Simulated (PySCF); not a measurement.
C7H15N2, doublet, at a GFN2-xTB geometry. Base run: CAMB3LYP/STO-3G run with PySCF.

The PySCF input:
```python
from pyscf import gto, scf, dft

mol = gto.M(
    atom='''
C     3.34900385    0.31032774   -0.65538033
C     2.06030662    1.07116658   -0.67526564
N     0.87108629    0.67628533   -0.30590455
C     0.50267291   -0.34318910    0.42116950
C     1.35154142   -1.14371165    1.37350255
N    -0.81569897   -0.73239201    0.35379018
C    -1.80278142    0.03730434   -0.37167900
C    -2.30713256    1.22146102    0.45737020
C    -2.94926986   -0.88426942   -0.77700676
H     3.93505064    0.55762107   -1.54009566
H     3.17177503   -0.76281394   -0.64031652
H     3.95348824    0.57365750    0.21808120
H     2.08546861    2.06334202   -1.10551251
H     0.78595530   -1.38211992    2.27457911
H     1.66923881   -2.08413685    0.91966500
H     2.23401805   -0.57772322    1.65676201
H    -1.17039874   -1.23072138    1.15780263
H    -1.29504850    0.42063107   -1.26144456
H    -3.01957096    1.80856277   -0.11545716
H    -2.79464287    0.87154719    1.36604533
H    -1.46763277    1.85600773    0.72822377
H    -3.46127080   -1.26448192    0.10540756
H    -2.57170339   -1.72757802   -1.34947080
H    -3.66848333   -0.34358449   -1.38573217
''',
    basis='sto-3g',
    spin=1,
    verbose=4,
)

mf = dft.UKS(mol)
mf.xc = 'camb3lyp'
mf.kernel()
mf.analyze()
```

Variants of this job, named by their change:

| change | ΔE vs base (kcal/mol) | <S^2> | SCF cycles | dipole (D) |
|---|---|---|---|---|
| base | 0.000 | 0.786 | 13 | 1.93 |
| charge = 2; multiplicity = 2 | 386.7 | 0.837 | 17 | - |
| charge = 1; multiplicity = 3; reference = restricted open-shell | 147.1 | 2.000 | 15 | - |
| charge = -1; multiplicity = 1 | 100.3 | 0.000 | 10 | - |
| charge = 1; multiplicity = 1 | 90.0 | 0.000 | 12 | - |
| charge = 0; multiplicity = 4 | 122.5 | 3.753 | 14 | 1.81 |
| charge = 0; multiplicity = 4; reference = restricted open-shell | 123.3 | 3.750 | 13 | 1.80 |
| charge = 0; multiplicity = 6 | 392.3 | 8.755 | 17 | 2.22 |
| charge = 0; multiplicity = 6; reference = restricted open-shell | 393.4 | 8.750 | 13 | 2.19 |
| reference = restricted open-shell | 2.81 | 0.750 | 12 | 2.04 |
| charge = 1; multiplicity = 3 | 144.5 | 2.028 | 17 | - |

Open shells are given as the SCF converged; they aren't shown to be the lowest states, and a large step between rows can be another state.

All states are at the same geometry, so the differences are vertical. Another spin state of an ion may lie lower. Anions depend strongly on diffuse functions, and one that lies above the neutral species isn't bound at this level. A row whose <S^2> is well above S(S+1) is a mixture of spin states.
